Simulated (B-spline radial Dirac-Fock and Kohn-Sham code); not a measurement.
**How the binding energies of Rn⁺ add up**

System: Rn⁺, [Xe] 4f14 5d10 6s1 6p6 (not the ground configuration); nuclear rms radius 5.6915 fm (A = 222).

Level of theory: Dirac-Fock energy differences between relaxed states, corrected for Breit and QED terms; a radial atomic solver. Electron correlation is not included. Energies are counted from the vacuum level. Subshells whose hole state is unreliable or did not converge are left out.

All terms are in eV, carry their sign (relaxation lowers the binding energy) and add up to the binding energy; ⟨r⟩ is the mean radius of the orbital in the initial state.

```
  subshell  −ε (Koopmans)  relaxation    Gaunt  retardation  self-energy  vacuum polarisation  binding energy  ⟨r⟩ (bohr)
    K (1s)        99091.2      -99.12  -419.91        39.97      -261.11                59.33         98410.3       0.015
   L1 (2s)        18210.4      -59.45   -49.10         3.68       -40.82                 8.84         18073.6       0.062
L2 (2p1/2)        17490.2      -64.79   -83.56         8.39        -2.32                 0.78         17348.8       0.051
L3 (2p3/2)        14735.7      -59.88   -54.64        12.52        -3.56                -0.28         14629.9       0.060
   M1 (3s)         4551.2      -33.43    -9.27         0.65        -9.54                 2.04          4501.6       0.162
M2 (3p1/2)         4226.5      -34.81   -16.07         1.35        -0.76                 0.20          4176.3       0.153
M3 (3p3/2)         3596.1      -32.11   -10.05         2.44        -0.92                -0.08          3555.4       0.170
M4 (3d3/2)         3074.7      -35.55    -7.07         0.66         0.65                -0.09          3033.3       0.148
M5 (3d5/2)         2943.8      -34.63    -4.86         0.72         0.30                -0.09          2905.3       0.153
   N1 (4s)         1135.6      -14.92    -1.94         0.13        -2.45                 0.53          1117.0       0.356
N2 (4p1/2)          991.7      -14.90    -3.51         0.28        -0.15                 0.05           973.5       0.356
N3 (4p3/2)          831.2      -13.43    -1.93         0.55        -0.19                -0.03           816.1       0.390
N4 (4d3/2)          597.9      -13.53    -0.97         0.07         0.19                -0.03           583.6       0.391
N5 (4d5/2)          567.7      -13.07    -0.47         0.08         0.11                -0.03           554.3       0.402
N6 (4f5/2)          261.7      -13.45     0.26        -0.10         0.15                -0.02           248.6       0.403
N7 (4f7/2)          254.5      -13.21     0.48        -0.09         0.12                -0.02           241.8       0.409
O2 (5p1/2)          185.9       -4.93    -0.58         0.03        -0.01                 0.01           180.4       0.817
O3 (5p3/2)          152.3       -4.32    -0.25         0.09        -0.02                -0.01           147.8       0.895
O4 (5d3/2)          70.85       -3.59    -0.01        -0.01         0.05                -0.01           67.28       1.051
O5 (5d5/2)          66.11       -3.41     0.06        -0.01         0.03                -0.01           62.78       1.084
   P1 (6s)          40.09       -0.85    -0.03         0.00        -0.09                 0.02               ?       1.868
P2 (6p1/2)          23.48       -0.75    -0.05         0.00         0.00                 0.00           22.68       2.154
P3 (6p3/2)          18.91       -0.53    -0.01         0.01         0.00                 0.00           18.38       2.430
```

Q: Which binding energy belongs in the row of P1 (6s)?

A: 39.14 eV, the sum of the terms in that row (to rounding).

For the deepest level, K (1s), the Breit terms make up -0.386 % of the binding energy, QED -0.205 % and orbital relaxation -0.101 %.

Values without a named source are computed, but for edge energies of neutral atoms, which are taken from tables.
